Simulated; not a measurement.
Reactions of CH₅ClO₂Si, SMILES `CO[SiH](O)Cl`.

Calculated with an electronic-structure code (gas phase, PBE0-D4/def2-TZVP geometries, no zero-point term in ΔE). CCSD(T)/CBS is the MP2 limit (def2-TZVPP, def2-QZVPP) plus CCSD(T) − MP2 in def2-TZVPP, frozen cores. This one scheme is used for every species, atoms too. No spin–orbit coupling; open shells (•) take unrestricted orbitals. Spin–orbit coupling would lower the free atoms: a little for Cl. def2 core potentials past Kr. For I outer-core shells are correlated without core-valence functions, so the limit isn't a true one: a few kJ/mol of doubt a bond, and 10 to 20 or more in all where bonds break to atoms. Each species was taken in one conformer, which may not be the lowest.

(1) Order these by ΔE at CCSD(T)/CBS, lowest first. (Estimate.)
A. `CO[SiH](O)Cl` + `O[SiH](Cl)[Si](O)(Cl)Cl` → `CO[Si@H](Cl)[Si@H](O)Cl` + `O[Si](O)(Cl)Cl`
B. `CO[SiH](O)Cl` + Cl• → `CO[SiH]([O])Cl`• + HCl
C. `CO[SiH](O)Cl` + HI → `CO[SiH](Cl)I` + H₂O
D. `CO[SiH](O)Cl` + `F[C](F)F`• → `CO[SiH]([O])Cl`• + trifluoromethane
E. `CO[SiH](O)Cl` → `O[SiH](O)CCl`
F. `CO[SiH](O)Cl` + NH₃ → `N[SiH](O)Cl` + CH₃OH
G. `CO[SiH](O)Cl` → `C[O]`• + `O[SiH]Cl`•
H. `CO[SiH](O)Cl` → CH₃OH + `O[Si]Cl`

Largest T1 diagnostic: 0.019, for `C[O]`•.

## Answers

(1) A (+1.6 kcal/mol), C (+6.4 kcal/mol), F (+11.5 kcal/mol), D (+17.1 kcal/mol), E (+19.9 kcal/mol), B (+23.8 kcal/mol), H (+60.5 kcal/mol), G (+127.0 kcal/mol).

Wall times of runs on species here (2 to 13 atoms): PBE0-D4/def2-TZVPP single point (18 runs), 0.2 to 20 s each on 2 to 4 threads, plus one NVIDIA H100 GPU for 2 of the runs; PBE0-D4/def2-TZVP vibrational analysis (13 runs), 0.8 s to 4.9 min each on 2 to 4 threads. They ran on AMD EPYC 7R13 or Arm Neoverse V2 (where recorded). Some hosts and some GPUs were shared, and the program was a development build.
